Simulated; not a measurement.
The numbers below are computed, except where a source is named.
Species: Bh II. Configuration: [Rn] 5f14 6d4 7s1 7p1 (not the ground configuration). Level of theory: Dirac Kohn-Sham, PBE, spin-unpolarised, spherical densities, point nucleus; open shells fill j = l - 1/2 first (a radial shooting solver on a logarithmic mesh with Libxc functionals).

Normalised radial functions P(r) = r R(r) (large component), r in bohr:

r            6p3/2    7p1/2
0.0006515   0.0011   0.0072
0.0008972   0.0019   0.0090
0.001245    0.0035   0.0115
0.001729    0.0062   0.0149
0.002381    0.0108   0.0192
0.003305    0.0188   0.0252
0.004552    0.0316   0.0328
0.006319    0.0523   0.0427
0.008771    0.0829   0.0542
0.01208     0.1228   0.0651
0.01677     0.1679   0.0710
0.02328     0.1988   0.0633
0.03206     0.1815   0.0329
0.0445      0.0771  -0.0235
0.06177    -0.1099  -0.0824
0.08507    -0.2608  -0.0896
0.1181     -0.1852  -0.0029
0.1626      0.1479   0.1133
0.2258      0.3728   0.0981
0.3134      0.0413  -0.0904
0.4316     -0.4799  -0.1825
0.5991     -0.3429   0.0278
0.8317      0.4576   0.2791
1.145       0.9865   0.1969
1.59        0.8480  -0.1888
2.207       0.4103  -0.5455
3.04        0.1178  -0.6248
4.22        0.0167  -0.4390
5.811       0.0011  -0.1962
8.067       0.0000  -0.0474
11.2        0.0000  -0.0052

6p3/2: eigenvalue -47.500 eV, 4 radial nodes at r = 0.0515, 0.143, 0.321, 0.698 bohr, <r> = 1.40 bohr, 90 % of the charge inside 2.01 bohr. 7p1/2: eigenvalue -9.423 eV, 5 radial nodes at r = 0.0393, 0.119, 0.272, 0.582, 1.38 bohr, <r> = 3.29 bohr, 90 % of the charge inside 4.82 bohr.

Run time: the run behind this took 0.33 s (wall time) on one thread (processor not recorded).
